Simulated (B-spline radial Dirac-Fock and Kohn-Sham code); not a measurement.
## Magnetic form factor of the 5d shell of No²⁸⁺

System: the No²⁸⁺ ion, configuration [Xe] 4f14 5d6.

The computed values come from a radial finite-basis atomic code: relativistic Hartree-Fock (Dirac-Fock) wave functions, averaged over the configuration. ⟨j_K⟩ is the integral of the 5d radial density with the spherical Bessel function j_K(4πsr), s = sin θ/λ.

| s (Å⁻¹) | ⟨j0⟩ | ⟨j2⟩ | ⟨j4⟩ |
| --- | --- | --- | --- |
| 0 | 1.0000 | 0.0000 | 0.0000 |
| 0.05 | 0.9917 | 0.0033 | 0.0000 |
| 0.1 | 0.9671 | 0.0131 | 0.0001 |
| 0.15 | 0.9272 | 0.0287 | 0.0003 |
| 0.2 | 0.8736 | 0.0493 | 0.0009 |
| 0.25 | 0.8086 | 0.0737 | 0.0021 |
| 0.3 | 0.7345 | 0.1005 | 0.0041 |
| 0.35 | 0.6541 | 0.1282 | 0.0073 |
| 0.4 | 0.5703 | 0.1553 | 0.0117 |
| 0.45 | 0.4857 | 0.1805 | 0.0175 |
| 0.5 | 0.4030 | 0.2026 | 0.0248 |
| 0.6 | 0.2520 | 0.2337 | 0.0432 |
| 0.7 | 0.1302 | 0.2442 | 0.0654 |
| 0.8 | 0.0439 | 0.2341 | 0.0886 |
| 0.9 | -0.0075 | 0.2070 | 0.1096 |
| 1 | -0.0291 | 0.1689 | 0.1254 |
| 1.1 | -0.0288 | 0.1263 | 0.1341 |
| 1.2 | -0.0151 | 0.0850 | 0.1350 |
| 1.4 | 0.0244 | 0.0217 | 0.1158 |
| 1.6 | 0.0516 | -0.0074 | 0.0800 |

Radial moments of the shell: ⟨r²⟩ = 0.4530, ⟨r⁴⟩ = 0.2855, ⟨r⁶⟩ = 0.2294 in powers of bohr.
